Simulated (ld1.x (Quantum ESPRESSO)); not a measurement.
## neodymium PAW: all-electron and pseudo phase curves

neodymium (Nd), PAW, made with ld1.x (Quantum ESPRESSO) 7.5 (BP86, scalar-relativistic). Core [Kr] 4d10, reference 4f4 5s2 5p6 5d0 6s2 6p0. Waves: 5s (bound): rcut 2.10, rcutus 2.80 bohr; 6s (bound): rcut 2.10, rcutus 2.80 bohr; 5p (bound): rcut 2.25, rcutus 2.75 bohr; 6p (bound, empty): rcut 2.25, rcutus 2.75 bohr; 5d (bound, empty): rcut 2.25, rcutus 3.05 bohr; 5d channel at 2.85 Ry: rcut 2.25, rcutus 3.05 bohr; 4f (bound): rcut 1.10, rcutus 1.40 bohr; 4f channel at 0.5 Ry: rcut 1.10, rcutus 1.40 bohr. Local part: all-electron potential smoothed inside 2.60 bohr (lloc = -1). Core correction: a·sin(br)/r model core inside 0.70 bohr. Augmentation charge: PSQ, inside the norm-conserving radii.

The phase is arctan(r·u′/u) with u = r·R(r), unwrapped; energies in Ry, scanned from -5 to 5 Ry. A pole is an energy at which the radial function vanishes at the test radius. The pseudo phase is shifted by a multiple of π to meet the all-electron one at the reference energy, and phase errors are pseudo minus all-electron; the curves can meet again beyond the range given. Levels narrower than the energy grid can be missing from the lists of poles.

For each channel, where are the poles, and over which energies does the pseudopotential scatter like the atom?

```
channel  radius (bohr)  reference energy (Ry)  poles, all-electron       poles, pseudo  unbroken range about the reference energy with phases within 0.05 rad  phase error 1 Ry above the reference energy (rad)
      s           3.32                  -0.27          -2.95, 1.78         -2.95, 1.82                                                              below 3.7                                             +0.002
      p           3.32                  -0.10          -1.53, 2.83  -1.52, -0.94, 2.30                                                            -0.9 to 0.4                                             -0.139
      d           3.32                  -0.15           0.44, 4.72          0.43, 4.46                                                        the whole range                                             -0.005
      f           3.32                  -0.14          -0.10, 2.75         -0.10, 2.76                                                              below 4.2                                             -0.000
```

The ghost test of this file was not conclusive. Its overlap operator is not positive definite in a basis up to 400 Ry (lowest eigenvalue p -1.16), so the file is unfit for use: the generalised eigenproblem breaks down once the basis is large enough, and its test numbers describe a broken file.

Phases in the p channel:

```
E (Ry)  all-electron  pseudo
 -5.00         1.427   4.569
 -4.74         1.422   4.564
 -4.48         1.417   4.559
 -4.22         1.411   4.554
 -3.96         1.405   4.548
 -3.70         1.397   4.540
 -3.44         1.388   4.532
 -3.18         1.378   4.521
 -2.92         1.364   4.509
 -2.66         1.347   4.492
 -2.40         1.321   4.467
 -2.14         1.273   4.420
 -1.88         1.113   4.266
 -1.62        -1.347   1.794
 -1.36        -1.693   1.456
 -1.10        -1.768   1.395
 -0.84        -1.820  -1.858
 -0.58        -1.874  -1.881
 -0.32        -1.943  -1.945
 -0.06        -2.048  -2.048
  0.20        -2.234  -2.240
  0.46        -2.627  -2.679
  0.72        -3.385  -3.536
  0.98        -4.021  -4.146
  1.24        -4.316  -4.405
  1.50        -4.463  -4.535
  1.76        -4.550  -4.613
  2.02        -4.607  -4.667
  2.28        -4.649  -4.709
  2.54        -4.682  -4.745
  2.80        -4.710  -4.778
  3.06        -4.734  -4.811
  3.32        -4.758  -4.848
  3.58        -4.781  -4.891
  3.84        -4.806  -4.946
  4.10        -4.833  -5.026
  4.36        -4.867  -5.157
  4.62        -4.910  -5.409
  4.88        -4.973  -5.967
```

Cost: the calculation behind this needed 7.5 s of wall time on one thread (processor not recorded).
